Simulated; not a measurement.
Species: U56+. Configuration: [Kr].

Calculated with a radial shooting solver on a logarithmic mesh with Libxc functionals: scalar-relativistic Kohn-Sham, SCAN, spin-polarised, spherical densities, finite nucleus; meta-GGA in the generalised Kohn-Sham scheme; Fermi nuclear charge, rms radius 5.8571 fm.

Energy parts (eV):
total: -694289.95
kinetic: 826628.37
electron-nucleus: -1636110.92
Hartree: 124609.15
exchange-correlation: -9416.55

Orbitals (lengths in bohr, moments of r in powers of bohr; <r^-3> diverges for s and p1/2; r(90%) holds 90 % of the orbital's charge):
orbital,occ.,eigenvalue (eV),<1/r>,<r^-3>,r(90%),<r^2>
1s,2,-119191.9,122.6,-,0.0253,0.0002620
2s,2,-24871.64,28.95,-,0.0894,0.003902
2p,6,-21203.47,24.18,47620,0.0872,0.003485
3s,2,-8511.421,10.84,-,0.214,0.02432
3p,6,-7478.450,9.506,12000,0.223,0.02580
3d,10,-6610.903,8.808,1338,0.208,0.02124
4s,2,-4040.468,5.225,-,0.412,0.09568
4p,6,-3657.119,4.727,4101,0.434,0.1050

The highest occupied level is 4p at -3657.1 eV. Summed over all electrons, <r^2> = 1.266 bohr^2, which gives a Langevin (diamagnetic) susceptibility term of -1 x 10^-6 cm^3/mol.

The run behind this took 0.22 s (wall time) on one thread (processor not recorded).
